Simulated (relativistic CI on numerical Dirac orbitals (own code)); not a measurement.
Radial Dirac CI calculation of Co⁷⁺: levels, rates and radial parameters.

Command:

```sh
python run_levels.py task.json out
```

Input:

```
atom Co  Z=27  charge=7  electrons=20
nucleus A=59  rms_radius_fm=3.7875
hamiltonian dirac-coulomb  breit=on  qed=on  c_scale=1
orbitals kli  potential=per-configuration
slater_scale 1
correlation none
mixing on
configurations
  [Ar] 3d2
  [Ne] 3s2 3p5 3d3
  [Ar] 3d 4s
  [Ne] 3s2 3p4 3d4
  [Ne] 3s 3p6 3d3
  [Ar] 3d 4p
  [Ar] 4s2
  [Ar] 3d 4d
  [Ar] 4s 4p
  [Ne] 3p6 3d4
  [Ar] 3d 4f
  [Ar] 4p2
  [Ar] 3d 5s
  [Ar] 4s 4d
  [Ar] 3d 5p
  [Ar] 4p 4d
  [Ar] 3d 5d
  [Ne] 3s2 3p5 3d2 4s
  [Ar] 3d 5f
  [Ne] 3s 3p5 3d4
  [Ar] 3d 6s
  [Ar] 3d 5g
  [Ar] 3d 6p
  [Ne] 3s2 3p5 3d 4s2
  [Ar] 4d2
  [Ne] 3s2 3p5 3d2 4p
  [Ar] 3d 6d
  [Ne] 3s2 3p4 3d3 4s
  [Ne] 3s2 3p5 3d 4s 4p
  [Ne] 3s2 3p4 3d3 4p
  [Ne] 3s2 3p5 3d 4p2
  [Ne] 3s2 3p5 3d2 4d
  [Ne] 3s2 3p5 3d 4s 4d
  [Ne] 3s 3p6 3d2 4s
  [Ne] 3s 3p6 3d 4s2
  [Ne] 3s2 3p5 3d 4p 4d
  [Ne] 3s2 3p5 3d2 4f
  [Ne] 3s2 3p5 3d2 5s
  [Ne] 3s2 3p5 3d2 5p
  [Ne] 3s2 3p4 3d2 4s2
end
```

Hardware: one thread of Intel Xeon Platinum 8488C, on a shared host. Rates were computed among at most 60 levels.

(1) How large is the problem, and how long does it take?

## Answers

(1) 5955 determinants at the lowest M give 5955 levels; 357 SCF iterations in all; about 6.3 s of CPU and 0.25 GiB at the peak.
